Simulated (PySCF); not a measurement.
Compound: TiCp*H3, C₁₀H₁₈Ti (singlet state).
Geometry (PBE0-D3(BJ)/def2-SVP, Å), atoms numbered from 1 in this order:
```
atom  x, y, z in Å
Ti1    0.022   -0.042   -1.681
C2    -1.555   -2.202    0.471
C3    -0.703   -0.986    0.312
C4     0.722   -0.956    0.320
C5     1.602   -2.161    0.319
C6     1.141    0.404    0.294
C7     2.545    0.909    0.359
C8    -0.028    1.223    0.262
C9    -0.041    2.715    0.308
C10   -1.161    0.362    0.265
C11   -2.592    0.776    0.186
H12   -1.702   -2.426    1.542
H13   -1.096   -3.085    0.005
H14   -2.545   -2.065    0.018
H15    2.636   -1.904    0.055
H16    1.250   -2.914   -0.402
H17    1.613   -2.640    1.313
H18    2.672    1.826   -0.233
H19    2.822    1.146    1.400
H20    3.259    0.168   -0.024
H21    0.786    3.147   -0.273
H22    0.063    3.069    1.348
H23   -0.975    3.124   -0.098
H24   -2.693    1.816   -0.151
H25   -3.083    0.690    1.170
H26   -3.155    0.141   -0.516
H27    1.649   -0.279   -2.169
H28   -0.591    1.457   -2.245
H29   -0.981   -1.357   -2.122
```

The closed-shell ground state was solved at several levels (PySCF, density fitting, gas phase, non-relativistic).

| level | basis functions | total energy (Eh) | HOMO (eV) | LUMO (eV) | gap (eV) | dipole (D) |
| --- | --- | --- | --- | --- | --- | --- |
| PBE0/pcSseg-1 (pcSseg-2 on Ti) | 333 | -1240.6211 | -6.83 | -1.58 | 5.25 | 2.56 |
| wB97X-D/def2-SVPD | 378 | -1240.8358 | -8.61 | 0.13 | 8.74 | 2.80 |
| B3LYP/pcSseg-1 (pcSseg-2 on Ti) | 333 | -1241.3315 | -6.62 | -1.86 | 4.76 | 2.62 |

**Question.** What might PBE/pcSseg-1 (pcSseg-2 on Ti) (333 basis functions) give for the same quantities?

**Answer.** Total energy -1240.5550 Eh, HOMO -5.80 eV, LUMO -2.67 eV, gap 3.13 eV, dipole 2.62 D.

**Question.** Over all these levels, which gives the widest orbital gap and which the narrowest?

**Answer.** wB97X-D/def2-SVPD (range-separated hybrid) has the widest, 8.74 eV, and PBE/pcSseg-1 (pcSseg-2 on Ti) (GGA) the narrowest, 3.13 eV. Functional and basis both differ between the two, so the spread mixes both effects.

**Question.** In the pcSseg-1 (pcSseg-2 on Ti) basis, how does the gap go with the fixed share of exact exchange?

**Answer.** PBE (0 %) 3.13 eV; B3LYP (20 %) 4.76 eV; PBE0 (25 %) 5.25 eV. Each rise in the share widens the gap here.

**Question.** How far do the dipole and the HOMO energy spread over the levels?

**Answer.** The dipole runs from 2.56 to 2.80 D (mean 2.65 D) and the HOMO from -8.61 to -5.80 eV.

wB97X-D is run here without its empirical dispersion term; that term would change no orbital, density or response property at a fixed geometry.

Wall times with 29 atoms in the input: B3LYP/pcSseg-1 Ti:pcSseg-2 NMR shielding, 66 s; PBE/pcSseg-1 Ti:pcSseg-2 NMR shielding, 81 s; PBE0/pcSseg-1 Ti:pcSseg-2 NMR shielding, 94 s; TDDFT wB97X-D/def2-SVPD, 2.6 min. They ran on 2 threads of Intel Xeon Platinum 8488C. This isn't a like-for-like benchmark. The hosts were shared with other jobs.
